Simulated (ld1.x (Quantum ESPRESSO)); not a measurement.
## Scattering properties, PAW potential for lutetium

ld1.x (Quantum ESPRESSO) 7.5 input, shortened:

```
&input
   title='Lu', zed=71., rel=1, dft='PBE', iswitch=3,
   config='[Xe] 4f14 5d1 6s1.75 6p0'
 /
 &inputp
   pseudotype=3, lpaw=.true., tm=.true., lloc=-1, rcloc=2.20,
   nlcc=.true., new_core_ps=.true., rcore=0.50,
   which_augfun='BESSEL', rmatch_augfun=0.65
 /
8
5S  1  0   2.00   0.00  1.50  1.60  0.0
6S  2  0   1.75   0.00  1.50  1.60  0.0
5P  2  1   6.00   0.00  1.85  2.50  0.0
6P  3  1   0.00   0.00  1.85  2.50  0.0
5D  3  2   1.00   0.00  2.35  3.20  0.0
5D  3  2   0.00   4.75  2.35  3.20  0.0
4F  4  3  14.00   0.00  0.65  0.80  0.0
4F  4  3   0.00  -0.30  0.65  0.80  0.0
 &test
   configts(1)='4f14 5s2 5p6 5d1 6s1.75 6p0'
 /
```

The phase is arctan(r·u′/u) with u = r·R(r), unwrapped; energies in Ry, scanned from -7 to 5 Ry. A pole is an energy at which the radial function vanishes at the test radius. The pseudo phase is shifted by a multiple of π to meet the all-electron one at the reference energy, and phase errors are pseudo minus all-electron; the curves can meet again beyond the range given. Levels narrower than the energy grid can be missing from the lists of poles.

```json
{"channel": "s", "radius (bohr)": "3.51", "reference energy (Ry)": "-0.44", "poles, all-electron": "-4.59, 0.56", "poles, pseudo": "-4.59, 0.56", "unbroken range about the reference energy with phases within 0.05 rad": "below 2.5", "phase error 1 Ry above the reference energy (rad)": "-0.000"}
{"channel": "p", "radius (bohr)": "3.51", "reference energy (Ry)": "-0.18", "poles, all-electron": "-2.42, 1.54", "poles, pseudo": "-2.42, 0.59, 4.00", "unbroken range about the reference energy with phases within 0.05 rad": "-1.2 to 0.0", "phase error 1 Ry above the reference energy (rad)": "-0.444"}
{"channel": "d", "radius (bohr)": "3.51", "reference energy (Ry)": "-0.23", "poles, all-electron": "0.08, 3.37", "poles, pseudo": "0.09, 3.42", "unbroken range about the reference energy with phases within 0.05 rad": "below 0.9", "phase error 1 Ry above the reference energy (rad)": "+0.033"}
{"channel": "f", "radius (bohr)": "3.51", "reference energy (Ry)": "-0.82", "poles, all-electron": "-0.81, 2.29", "poles, pseudo": "-0.81, 2.30", "unbroken range about the reference energy with phases within 0.05 rad": "below 3.7", "phase error 1 Ry above the reference energy (rad)": "+0.000"}
```

The ghost test of this file was not conclusive. Its overlap operator is not positive definite in a basis up to 400 Ry (lowest eigenvalue s -0.06, p -3.74), so the file is unfit for use: the generalised eigenproblem breaks down once the basis is large enough, and its test numbers describe a broken file.

Phases in the d channel:

| E (Ry) | all-electron | pseudo |
| --- | --- | --- |
| -7.00 | 1.462 | 1.462 |
| -6.74 | 1.460 | 1.460 |
| -6.48 | 1.457 | 1.458 |
| -6.22 | 1.455 | 1.455 |
| -5.96 | 1.452 | 1.453 |
| -5.70 | 1.450 | 1.450 |
| -5.44 | 1.447 | 1.447 |
| -5.18 | 1.444 | 1.444 |
| -4.92 | 1.440 | 1.440 |
| -4.66 | 1.436 | 1.437 |
| -4.40 | 1.432 | 1.433 |
| -4.14 | 1.428 | 1.428 |
| -3.88 | 1.423 | 1.423 |
| -3.62 | 1.417 | 1.418 |
| -3.36 | 1.411 | 1.412 |
| -3.10 | 1.404 | 1.405 |
| -2.84 | 1.396 | 1.397 |
| -2.58 | 1.386 | 1.387 |
| -2.32 | 1.375 | 1.376 |
| -2.06 | 1.362 | 1.363 |
| -1.80 | 1.345 | 1.346 |
| -1.54 | 1.322 | 1.324 |
| -1.28 | 1.290 | 1.293 |
| -1.02 | 1.241 | 1.244 |
| -0.76 | 1.147 | 1.152 |
| -0.50 | 0.865 | 0.872 |
| -0.24 | -0.775 | -0.774 |
| 0.02 | -1.515 | -1.510 |
| 0.28 | -1.690 | -1.679 |
| 0.54 | -1.802 | -1.784 |
| 0.80 | -1.931 | -1.895 |
| 1.06 | -2.155 | -2.069 |
| 1.32 | -2.716 | -2.464 |
| 1.58 | -3.734 | -3.404 |
| 1.84 | -4.245 | -4.123 |
| 2.10 | -4.444 | -4.392 |
| 2.36 | -4.545 | -4.518 |
| 2.62 | -4.608 | -4.591 |
| 2.88 | -4.652 | -4.641 |
| 3.14 | -4.686 | -4.679 |
| 3.40 | -4.715 | -4.710 |
| 3.66 | -4.742 | -4.738 |
| 3.92 | -4.768 | -4.765 |
| 4.18 | -4.795 | -4.794 |
| 4.44 | -4.826 | -4.826 |
| 4.70 | -4.865 | -4.865 |
| 4.96 | -4.920 | -4.920 |

Cost: the calculation behind this needed 6.7 s of wall time on one thread (processor not recorded).
